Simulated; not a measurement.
Problem. All-electron atom: Md in [Rn] 5f13.5 7s1.5 (fractional occupations, a model configuration). Method: scalar-relativistic Kohn-Sham, PBE, spin-polarised, spherical densities, finite nucleus; open shells are filled with parallel spins first (spin-orbit coupling, left out, can overturn this in heavy ions); Fermi nuclear charge, rms radius 5.89 fm (estimated from 0.836 A^(1/3) + 0.57 fm); computed with a radial shooting solver on a logarithmic mesh with Libxc functionals. Some entries of the table are withheld. Estimate them.

| orbital | occ. | eigenvalue (hartree) | <r^2> (bohr^2) | <1/r> (bohr^-1) |
|---|---|---|---|---|
| 1s up | 1 | -5372.999 | 0.0001988 | 146.7 |
| 1s down | 1 | -5372.999 | 0.0001988 | 146.7 |
| 2s up | 1 | -1042.447 | 0.002931 | 34.66 |
| 2s down | 1 | -1042.447 | 0.002931 | 34.66 |
| 2p up | 3 | -833.9899 | 0.002774 | 27.27 |
| 2p down | 3 | -833.9898 | 0.002774 | 27.27 |
| 3s up | 1 | -270.6586 | 0.01883 | 12.64 |
| 3s down | 1 | -270.6560 | 0.01883 | 12.64 |
| 3p up | 3 | -213.9912 | 0.02105 | 10.60 |
| 3p down | 3 | -213.9884 | 0.02105 | 10.60 |
| 3d up | 5 | -171.7334 | 0.01770 | 9.713 |
| 3d down | 5 | -171.7311 | 0.01770 | 9.713 |
| 4s up | 1 | -72.39024 | 0.08519 | 5.542 |
| 4s down | 1 | -72.38854 | 0.08519 | 5.542 |
| 4p up | 3 | -53.95275 | 0.1023 | 4.740 |
| 4p down | 3 | -53.95133 | 0.1023 | 4.740 |
| 4d up | 5 | -37.84797 | 0.1105 | 4.273 |
| 4d down | 5 | -37.84637 | 0.1105 | 4.273 |
| 4f up | 7 | -21.66590 | 0.1040 | 3.933 |
| 4f down | 7 | -21.66337 | 0.1040 | 3.933 |
| 5s up | 1 | -16.56015 | 0.3458 | 2.571 |
| 5s down | 1 | -16.55254 | 0.3457 | 2.571 |
| 5p up | 3 | -10.63287 | 0.4486 | 2.176 |
| 5p down | 3 | -10.62324 | 0.4485 | 2.176 |
| 5d up | 5 | -5.09824 | 0.6051 | 1.828 |
| 5d down | 5 | -5.08718 | 0.6050 | 1.828 |
| 6s up | 1 | -2.18297 | 1.706 | 1.077 |
| 6s down | 1 | -2.17315 | 1.707 | 1.077 |
| 6p up | 3 | (1) | 2.930 | 0.8050 |
| 6p down | 3 | (2) | 2.927 | 0.8049 |
| 7s up | 1 | -0.13498 | 18.15 | 0.3132 |
| 7s down | 0.5 | -0.12331 | 18.46 | 0.3118 |
| 5f up | 7 | -0.10986 | (3) | 1.226 |
| 5f down | 6.5 | -0.09888 | (4) | 1.225 |

Solution. 
(1) 6p up eigenvalue (hartree): -0.86136
(2) 6p down eigenvalue (hartree): -0.85306
(3) 5f up <r^2> (bohr^2): 1.618
(4) 5f down <r^2> (bohr^2): 1.620

The run behind this took 0.42 s of wall time on one thread (processor not recorded).
